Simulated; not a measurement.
Values are calculated unless marked as measured or tabulated.
Mc, configuration [Rn] 5f14 6d9.5 7s2 7p3.5 (fractional occupations, a model configuration). Level of theory: scalar-relativistic Kohn-Sham, RPBE, spin-polarised, spherical densities, finite nucleus; open shells are filled with parallel spins first (spin-orbit coupling, left out, can overturn this in heavy ions); Fermi nuclear charge, rms radius 6.1 fm (estimated from 0.836 A^(1/3) + 0.57 fm) (a radial shooting solver on a logarithmic mesh with Libxc functionals).

Local quantities along the radius. ELF = 1/(1 + alpha^2) is the electron localisation function; alpha = (tau - tau_W)/tau_unif compares the Pauli kinetic energy density with that of the uniform gas (summed over spins); 4 pi r^2 rho is in e/bohr; -r V(r) is the screened charge that the Kohn-Sham potential of spin up presents (atomic units); s = |grad rho|/(2 (3 pi^2)^(1/3) rho^(4/3)) is the reduced gradient. tau is taken from the large components.

r (bohr),ELF,alpha,4 pi r^2 rho,-r V(r),s
0.00115,1.000,0.02010,91.16,113.9,0.9189
0.001349,0.999,0.02384,104.0,113.7,0.8728
0.001583,0.999,0.02871,117.5,113.5,0.8348
0.001858,0.999,0.03517,131.3,113.2,0.8049
0.00218,0.998,0.04393,145.1,112.9,0.7828
0.002559,0.997,0.05611,158.0,112.6,0.7684
0.003027,0.994,0.07453,170.0,112.1,0.7616
0.003552,0.990,0.1005,178.8,111.7,0.7627
0.004168,0.981,0.1397,184.3,111.1,0.7707
0.004892,0.961,0.2003,185.8,110.5,0.7843
0.00574,0.920,0.2954,183.0,109.8,0.8001
0.006736,0.835,0.4446,176.4,108.9,0.8113
0.007905,0.691,0.6689,167.4,108.0,0.8053
0.009277,0.516,0.9677,158.5,106.9,0.7637
0.01097,0.378,1.282,152.7,105.7,0.6643
0.01288,0.332,1.417,154.3,104.3,0.5257
0.01511,0.374,1.293,165.1,102.7,0.3900
0.01774,0.491,1.018,184.9,101.0,0.3063
0.02081,0.631,0.7647,209.8,99.10,0.2879
0.02442,0.728,0.6112,232.2,96.94,0.3184
0.02866,0.758,0.5654,243.4,94.54,0.3763
0.03363,0.712,0.6355,238.2,91.88,0.4411
0.03979,0.570,0.8693,218.3,88.79,0.4826
0.04669,0.405,1.213,198.2,85.55,0.4435
0.05479,0.349,1.367,192.5,82.05,0.3144
0.0643,0.446,1.115,207.8,78.30,0.2048
0.07546,0.610,0.7996,232.6,74.30,0.2039
0.08855,0.693,0.6659,243.5,70.02,0.2810
0.1039,0.639,0.7513,225.2,65.50,0.3769
0.1219,0.456,1.092,189.7,60.78,0.4108
0.1442,0.341,1.389,167.5,55.66,0.2854
0.1693,0.462,1.078,176.0,50.78,0.1648
0.1986,0.649,0.7351,191.0,45.88,0.2040
0.2331,0.697,0.6593,178.4,41.04,0.3346
0.2736,0.568,0.8716,135.6,36.34,0.4768
0.321,0.335,1.408,94.19,31.79,0.4789
0.3767,0.334,1.411,79.16,27.50,0.2636
0.4421,0.558,0.8898,81.96,23.48,0.1979
0.523,0.650,0.7344,79.21,19.46,0.3005
0.6137,0.578,0.8545,64.38,15.98,0.4132
0.7202,0.467,1.068,47.05,12.93,0.4690
0.8452,0.440,1.129,34.66,10.35,0.4554
0.9918,0.504,0.9929,26.78,8.197,0.4484
1.164,0.555,0.8954,20.55,6.402,0.4958
1.366,0.540,0.9230,14.93,4.928,0.5759
1.603,0.491,1.017,10.26,3.759,0.6613
1.896,0.456,1.093,6.675,2.830,0.7450
2.225,0.461,1.081,4.372,2.186,0.8202
2.611,0.500,1.000,2.850,1.719,0.9049
3.064,0.541,0.9217,1.826,1.374,1.037
3.596,0.544,0.9147,1.109,1.093,1.277
4.22,0.483,1.034,0.6080,0.8256,1.691
4.952,0.350,1.363,0.2913,0.5986,2.340
5.811,0.187,2.082,0.1212,0.5268,3.356
6.874,0.064,3.831,0.04015,0.5595,5.379
8.067,0.014,8.399,0.01085,0.3904,9.368
9.467,0.002,22.83,0.002192,0.2356,17.69
11.11,0.000,76.75,0.0003254,0.1271,36.54

On this mesh the ELF has minima near r = 0.013, 0.055, 0.14, 0.38, 0.85, 1.9 bohr, which separate the shells, and maxima near 0.029 (0.76), 0.089 (0.69), 0.23 (0.70), 0.52 (0.65), 1.2 (0.56), 3.6 (0.54).

Self-consistent cycle (total energy in hartree, residual of the potential): 1: -50431.21845, 2e+01; 2: -50433.46840, 1e+01; 3: -50428.87210, 2e+00; 4: -50427.70011, 2e-01; 5: -50427.69307, 2e-02; 6: -50427.70269, 2e-03; 7: -50427.70317, 4e-04; 8: -50427.70326, 3e-04; 9: -50427.70325, 9e-05; 10: -50427.70325, 1e-05; 11: -50427.70325, 8e-07; 12: -50427.70325, 1e-07; 13: -50427.70325, 7e-08; 14: -50427.70325, 4e-09.

Time and hardware: the run behind this needed 0.52 s of wall time on one thread of Arm Neoverse N1. The host was shared, so the time is rough.
